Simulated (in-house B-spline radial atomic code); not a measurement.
The outermost shell (largest non-relativistic mean radius) with and without relativity; Dirac values are averaged over j. Computed with a B-spline radial code for spherical atoms: non-relativistic Hartree-Fock and Dirac-Hartree-Fock, averages of the configuration (point nuclei without relativity, finite nuclei with it).

```json
{"ion": "P", "configuration": "[Ne] 3s2 3p3", "outermost shell": "3p", "radius non-relativistic (bohr)": "2.3688", "radius Dirac (bohr)": "2.369", "radius change (%)": "0.0077672", "level non-relativistic (eV)": "-9.539", "level Dirac (eV)": "-9.5262", "spin-orbit splitting (eV)": "0.056399"}
{"ion": "Ga", "configuration": "[Ar] 3d10 4s2 4p1", "outermost shell": "?", "radius non-relativistic (bohr)": "?", "radius Dirac (bohr)": "?", "radius change (%)": "?", "level non-relativistic (eV)": "?", "level Dirac (eV)": "?", "spin-orbit splitting (eV)": "?"}
{"ion": "Rb", "configuration": "[Kr] 5s1", "outermost shell": "5s", "radius non-relativistic (bohr)": "5.6319", "radius Dirac (bohr)": "5.545", "radius change (%)": "-1.5427", "level non-relativistic (eV)": "-3.752", "level Dirac (eV)": "-3.8108", "spin-orbit splitting (eV)": "-"}
{"ion": "Fr", "configuration": "[Rn] 7s1", "outermost shell": "7s", "radius non-relativistic (bohr)": "6.6297", "radius Dirac (bohr)": "5.9221", "radius change (%)": "-10.674", "level non-relativistic (eV)": "-3.209", "level Dirac (eV)": "-3.6112", "spin-orbit splitting (eV)": "-"}
{"ion": "Cm", "configuration": "[Rn] 5f7 6d1 7s2", "outermost shell": "7s", "radius non-relativistic (bohr)": "4.8621", "radius Dirac (bohr)": "4.0816", "radius change (%)": "-16.053", "level non-relativistic (eV)": "-4.712", "level Dirac (eV)": "-5.8968", "spin-orbit splitting (eV)": "-"}
{"ion": "Bk", "configuration": "[Rn] 5f9 7s2", "outermost shell": "7s", "radius non-relativistic (bohr)": "5.0462", "radius Dirac (bohr)": "4.2911", "radius change (%)": "-14.963", "level non-relativistic (eV)": "-4.473", "level Dirac (eV)": "-5.3401", "spin-orbit splitting (eV)": "-"}
{"ion": "Fm", "configuration": "[Rn] 5f12 7s2", "outermost shell": "?", "radius non-relativistic (bohr)": "?", "radius Dirac (bohr)": "?", "radius change (%)": "?", "level non-relativistic (eV)": "?", "level Dirac (eV)": "?", "spin-orbit splitting (eV)": "?"}
{"ion": "Db", "configuration": "[Rn] 5f14 6d3 7s2", "outermost shell": "7s", "radius non-relativistic (bohr)": "4.2608", "radius Dirac (bohr)": "3.2784", "radius change (%)": "-23.057", "level non-relativistic (eV)": "-5.473", "level Dirac (eV)": "-8.0771", "spin-orbit splitting (eV)": "-"}
{"ion": "Mc", "configuration": "[Rn] 5f14 6d10 7s2 7p3", "outermost shell": "7p", "radius non-relativistic (bohr)": "3.4238", "radius Dirac (bohr)": "3.241", "radius change (%)": "-5.3389", "level non-relativistic (eV)": "-7.304", "level Dirac (eV)": "-7.9545", "spin-orbit splitting (eV)": "6.2674"}
```

Question: Fill in the row of Ga.

Answer: outermost shell: 4p; radius non-relativistic (bohr): 3.4243; radius Dirac (bohr): 3.4226; radius change (%): -0.04723; level non-relativistic (eV): -5.674; level Dirac (eV): -5.6364; spin-orbit splitting (eV): 0.098205.

Question: Fill in the row of Fm.

Answer: outermost shell: 7s; radius non-relativistic (bohr): 4.9327; radius Dirac (bohr): 4.1322; radius change (%): -16.228; level non-relativistic (eV): -4.575; level Dirac (eV): -5.5498.

Timing: 18 timed runs behind this took 0.06 to 2.9 s of wall time each (median 0.61 s), on one thread (processor not recorded).
